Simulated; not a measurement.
**What each rung costs, and what it gives**

Saddle point of C$_{3}$H$_{8}$AlN, closed shell (CH₅Al ([CH3][AlH2]) + C₂H₃N (CC#N) → C₃H₈AlN ([CH3][C]([CH3])[N][AlH2]); bonds formed: C2–C6; dative contacts that become bonds: Al1–N5; bonds broken: Al1–C2), PBE0-D4/def2-TZVP structure:

Al1  (-0.992, -1.278, 0.934)
C2  (-0.300, 0.753, 0.853)
H3  (-2.562, -1.203, 0.735)
H4  (-0.278, -1.904, 2.202)
N5  (-0.066, -1.668, -0.693)
C6  (0.279, -0.517, -0.683)
C7  (1.066, 0.451, -1.469)
H8  (-0.916, 0.769, 1.768)
H9  (-0.724, 1.515, 0.202)
H10  (0.706, 1.026, 1.167)
H11  (1.860, 0.891, -0.866)
H12  (0.428, 1.254, -1.838)
H13  (1.500, -0.088, -2.313)
(Å)

Barriers are electronic and count from the start structure reached by relaxing down the imaginary mode.

Computed with an electronic-structure code (basis: as named in each row); correlated methods freeze the cores. B3LYP uses VWN-RPA correlation. Extrapolation: Hartree–Fock as exp(−7.88 √X), correlation as X^−2.97.

Times are rough, for one single point on 8 threads of a shared host (Intel Xeon Platinum 8488C).

The estimate by CCSD(T) at an estimated basis limit (MP2 extrapolated from triple and quadruple zeta, plus CCSD(T) − MP2 in triple zeta) is 1.244 eV.

```json
{"method": "HF", "basis": "STO-3G", "time (s)": "under 1", "barrier (eV)": "2.460", "method less estimate": "1.216"}
{"method": "PBE-D4", "basis": "STO-3G", "time (s)": "under 1", "barrier (eV)": "1.054", "method less estimate": "-0.190"}
{"method": "SPW92", "basis": "def2-SVP", "time (s)": "under 1", "barrier (eV)": "0.852", "method less estimate": "-0.392"}
{"method": "B3LYP-D4", "basis": "6-31G", "time (s)": "under 1", "barrier (eV)": "1.745", "method less estimate": "0.501"}
{"method": "PBE-D4", "basis": "def2-SVP", "time (s)": "under 1", "barrier (eV)": "1.041", "method less estimate": "-0.203"}
{"method": "PBE0-D4", "basis": "def2-SVP", "time (s)": "under 1", "barrier (eV)": "1.163", "method less estimate": "-0.082"}
{"method": "SPW92", "basis": "def2-TZVPP", "time (s)": "under 1", "barrier (eV)": "0.800", "method less estimate": "-0.445"}
{"method": "BLYP-D4", "basis": "def2-TZVPP", "time (s)": "1", "barrier (eV)": "1.170", "method less estimate": "-0.075"}
{"method": "PBE-D4", "basis": "def2-TZVPP", "time (s)": "1", "barrier (eV)": "0.991", "method less estimate": "-0.253"}
{"method": "B3LYP-D4", "basis": "def2-TZVPP", "time (s)": "1", "barrier (eV)": "1.250", "method less estimate": "0.006"}
{"method": "BHLYP-D4", "basis": "def2-TZVPP", "time (s)": "1", "barrier (eV)": "1.395", "method less estimate": "0.151"}
{"method": "wB97M-V", "basis": "def2-SVP", "time (s)": "2", "barrier (eV)": "1.285", "method less estimate": "0.041"}
{"method": "PBE0-D4", "basis": "def2-TZVPP", "time (s)": "2", "barrier (eV)": "1.092", "method less estimate": "-0.152"}
{"method": "CAM-B3LYP-D4", "basis": "def2-TZVPP", "time (s)": "2", "barrier (eV)": "1.323", "method less estimate": "0.079"}
{"method": "r2SCAN-D4", "basis": "def2-TZVPP", "time (s)": "2", "barrier (eV)": "1.021", "method less estimate": "-0.224"}
{"method": "r2SCAN0-D4", "basis": "def2-TZVPP", "time (s)": "2", "barrier (eV)": "1.110", "method less estimate": "-0.134"}
{"method": "CCSD(T)", "basis": "def2-SVP", "time (s)": "2", "barrier (eV)": "1.450", "method less estimate": "0.206"}
{"method": "RPA on PBE", "basis": "def2-TZVPP", "time (s)": "3", "barrier (eV)": "1.179", "method less estimate": "-0.065"}
{"method": "B2PLYP", "basis": "def2-TZVPP", "time (s)": "3", "barrier (eV)": "1.331", "method less estimate": "0.086"}
{"method": "PBE-QIDH", "basis": "def2-TZVPP", "time (s)": "3", "barrier (eV)": "1.212", "method less estimate": "-0.032"}
{"method": "B97M-V", "basis": "def2-TZVPP", "time (s)": "3", "barrier (eV)": "1.214", "method less estimate": "-0.030"}
{"method": "wB97M-V", "basis": "def2-TZVPP", "time (s)": "3", "barrier (eV)": "1.224", "method less estimate": "-0.020"}
{"method": "wB97X-V", "basis": "def2-TZVPP", "time (s)": "3", "barrier (eV)": "1.249", "method less estimate": "0.005"}
{"method": "MP2", "basis": "def2-QZVPP", "time (s)": "13", "barrier (eV)": "1.259", "method less estimate": "0.014"}
{"method": "CCSD(T)", "basis": "def2-TZVPP", "time (s)": "57", "barrier (eV)": "1.288", "method less estimate": "0.043"}
```

All methods are single points on the PBE0-D4 structures.

T1 diagnostic: at most 0.015.

Labels in which every atom is bracketed show which atoms are joined, not bond orders.
